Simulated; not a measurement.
The radon ion Rn+, configuration [Hg] 6p4 6d1 (not the ground configuration).

All-electron calculation, scalar-relativistic Kohn-Sham, PBEsol, spin-polarised, spherical densities, finite nucleus; open shells are filled with parallel spins first (spin-orbit coupling, left out, can overturn this in heavy ions); Fermi nuclear charge, rms radius 5.6915 fm. Program: a radial shooting solver on a logarithmic mesh with Libxc functionals.

Energy parts (eV):
| part | energy |
|---|---|
| total | -640569.31 |
| kinetic | 733926.58 |
| electron-nucleus | -1605754.88 |
| Hartree | 242497.38 |
| exchange-correlation | -11238.38 |

Orbitals (lengths in bohr, moments of r in powers of bohr; <r^-3> diverges for s and p1/2):
[
 {"orbital": "1s up", "occ.": "1", "eigenvalue (eV)": "-98531.94", "<r^2>": "0.0003155", "<r^-3>": "-"},
 {"orbital": "1s down", "occ.": "1", "eigenvalue (eV)": "-98531.89", "<r^2>": "0.0003155", "<r^-3>": "-"},
 {"orbital": "2s up", "occ.": "1", "eigenvalue (eV)": "-17955.18", "<r^2>": "0.004755", "<r^-3>": "-"},
 {"orbital": "2s down", "occ.": "1", "eigenvalue (eV)": "-17955.15", "<r^2>": "0.004755", "<r^-3>": "-"},
 {"orbital": "2p up", "occ.": "3", "eigenvalue (eV)": "-15236.26", "<r^2>": "0.004120", "<r^-3>": "35830"},
 {"orbital": "2p down", "occ.": "3", "eigenvalue (eV)": "-15236.22", "<r^2>": "0.004120", "<r^-3>": "35830"},
 {"orbital": "3s up", "occ.": "1", "eigenvalue (eV)": "-4413.141", "<r^2>": "0.03050", "<r^-3>": "-"},
 {"orbital": "3s down", "occ.": "1", "eigenvalue (eV)": "-4413.108", "<r^2>": "0.03050", "<r^-3>": "-"},
 {"orbital": "3p up", "occ.": "3", "eigenvalue (eV)": "-3643.929", "<r^2>": "0.03197", "<r^-3>": "8464"},
 {"orbital": "3p down", "occ.": "3", "eigenvalue (eV)": "-3643.892", "<r^2>": "0.03197", "<r^-3>": "8464"},
 {"orbital": "3d up", "occ.": "5", "eigenvalue (eV)": "-2904.692", "<r^2>": "0.02652", "<r^-3>": "994.9"},
 {"orbital": "3d down", "occ.": "5", "eigenvalue (eV)": "-2904.655", "<r^2>": "0.02652", "<r^-3>": "994.9"},
 {"orbital": "4s up", "occ.": "1", "eigenvalue (eV)": "-1061.314", "<r^2>": "0.1436", "<r^-3>": "-"},
 {"orbital": "4s down", "occ.": "1", "eigenvalue (eV)": "-1061.259", "<r^2>": "0.1436", "<r^-3>": "-"},
 {"orbital": "4p up", "occ.": "3", "eigenvalue (eV)": "-809.3182", "<r^2>": "0.1655", "<r^-3>": "2141"},
 {"orbital": "4p down", "occ.": "3", "eigenvalue (eV)": "-809.2603", "<r^2>": "0.1655", "<r^-3>": "2141"},
 {"orbital": "4d up", "occ.": "5", "eigenvalue (eV)": "-531.9038", "<r^2>": "0.1833", "<r^-3>": "225.5"},
 {"orbital": "4d down", "occ.": "5", "eigenvalue (eV)": "-531.8388", "<r^2>": "0.1833", "<r^-3>": "225.5"},
 {"orbital": "4f up", "occ.": "7", "eigenvalue (eV)": "-229.4692", "<r^2>": "0.1963", "<r^-3>": "47.99"},
 {"orbital": "4f down", "occ.": "7", "eigenvalue (eV)": "-229.3977", "<r^2>": "0.1962", "<r^-3>": "48.00"},
 {"orbital": "5s up", "occ.": "1", "eigenvalue (eV)": "-214.1351", "<r^2>": "0.6611", "<r^-3>": "-"},
 {"orbital": "5s down", "occ.": "1", "eigenvalue (eV)": "-213.9755", "<r^2>": "0.6610", "<r^-3>": "-"},
 {"orbital": "5p up", "occ.": "3", "eigenvalue (eV)": "-140.4399", "<r^2>": "0.8519", "<r^-3>": "447.2"},
 {"orbital": "5p down", "occ.": "3", "eigenvalue (eV)": "-140.2798", "<r^2>": "0.8508", "<r^-3>": "447.3"},
 {"orbital": "5d up", "occ.": "5", "eigenvalue (eV)": "-58.9157", "<r^2>": "1.324", "<r^-3>": "34.59"},
 {"orbital": "5d down", "occ.": "5", "eigenvalue (eV)": "-58.6168", "<r^2>": "1.310", "<r^-3>": "34.83"},
 {"orbital": "6s up", "occ.": "1", "eigenvalue (eV)": "-34.0399", "<r^2>": "3.720", "<r^-3>": "-"},
 {"orbital": "6s down", "occ.": "1", "eigenvalue (eV)": "-32.6524", "<r^2>": "3.653", "<r^-3>": "-"},
 {"orbital": "6p up", "occ.": "3", "eigenvalue (eV)": "-18.8772", "<r^2>": "5.911", "<r^-3>": "56.42"},
 {"orbital": "6p down", "occ.": "1", "eigenvalue (eV)": "-17.1402", "<r^2>": "5.907", "<r^-3>": "57.96"},
 {"orbital": "6d up", "occ.": "1", "eigenvalue (eV)": "-5.5787", "<r^2>": "17.39", "<r^-3>": "2.029"}
]

The highest occupied level is 6d up at -5.579 eV. The density falls to 0.001 e/bohr^3 at r = 4.62 bohr. Spin moment in Bohr magnetons: 3. The electron density at the nucleus is 4.088e+06 e/bohr^3 (large components only). The spin density at the nucleus is -20.90 e/bohr^3 (1s -1.21, 2s 0.25, 3s 0.34, 4s 0.21, 5s 0.66, 6s -21.16).

Time and hardware: the calculation behind this took 0.41 s (wall time) on one thread (processor not recorded).
